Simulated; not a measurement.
Basis-set extrapolation for CH$_{5}$BClFSSi (`BCS[SiH](F)Cl`) (PBE0-D4/def2-TZVP geometry, frozen core). Multiplicity 1, RHF reference.

```
                       def2-TZVPP    def2-QZVPP
                 HF  -1311.096878  -1311.137883
    MP2 correlation     -1.018611     -1.106154
CCSD(T) correlation     -1.119011       not run
```

Energies in hartree. Use E(X) = E(∞) + A·exp(−7.88·√X) for Hartree–Fock and E(X) = E(∞) + B·X^(−2.97) for correlation, with X = 3 and 4, and add CCSD(T) minus MP2 of the smaller set to the MP2 limit.

What is the CCSD(T) energy at the basis-set limit?

HF limit: -1311.137883 + (-0.041005) × 0.13774 = -1311.14353. MP2 limit: -1.106154 + (-0.087543) × 0.74074 = -1.17100. Higher-order term: -1.119011 − (-1.018611) = -0.10040. Total: -1312.41493 hartree, 124.9 kcal/mol below CCSD(T)/def2-TZVPP.

Wall times of runs on this molecule (11 atoms): PBE0-D4/def2-TZVPP single point, 6 s; CCSD(T)/def2-TZVPP single point, 6.4 min. They ran on 4 threads of Arm Neoverse V1. The hosts were shared, and the program was a development build.
